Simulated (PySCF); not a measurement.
What moves σ(Si)?

GIAO PBE0/pcSseg-1 on GFN2-xTB geometries (PySCF 2.14, gas phase, non-relativistic):

```tsv
SMILES	IAO charge (e) of Si	σ(Si) (ppm)
CC[C@H](C[SiH3])OC(=O)OC	0.592	425.9
CC[C@H](OC(=O)OC)[SiH2]Cl	0.791	368.8
C[C@@H]1COC(=O)O[C@@H]1[SiH3]	0.578	433.4
COC[C@@H]([SiH3])OC(=O)OC	0.610	424.0
COC(=O)O[C@H]1CC[SiH2]1	0.743	373.4
C/C=C(/[SiH3])OC(=O)OC	0.614	430.5
CC[C@H]([SiH3])OC(=O)OC	0.593	420.1
CC[C@H]1OC(=O)OC[SiH2]1	0.724	396.2
C=C[C@H]([SiH3])OC(=O)OC	0.602	415.1
```

**Question.** Fit σ(Si) as a line in the IAO charge of Si. How well does it hold?

**Answer.** σ = 600.3 − 293.3 x, with x in e; correlation -0.96, rms deviation 6.5 ppm, largest 10.3 ppm at `C/C=C(/[SiH3])OC(=O)OC`. A charge says how many electrons sit at the atom, not how easily they circulate, so such a line holds only within like compounds.

**Question.** A further member, `COC(=O)O[C@@H]([SiH3])CC=O`, has x = 0.623. What does the line predict, and what does the calculation give?

**Answer.** The line gives 417.6 ppm; the calculation 411.1 ppm, a difference of -6.5 ppm, within the usual scatter of the fit.

Cost: 10 timed runs behind this (PBE0/pcSseg-1 NMR shielding; inputs of 19 to 24 atoms) needed 51 s to 2.8 min of wall time each (median 94 s), on one thread of AMD EPYC or Intel Xeon Platinum 8488C. The hosts were shared, so the times are rough.
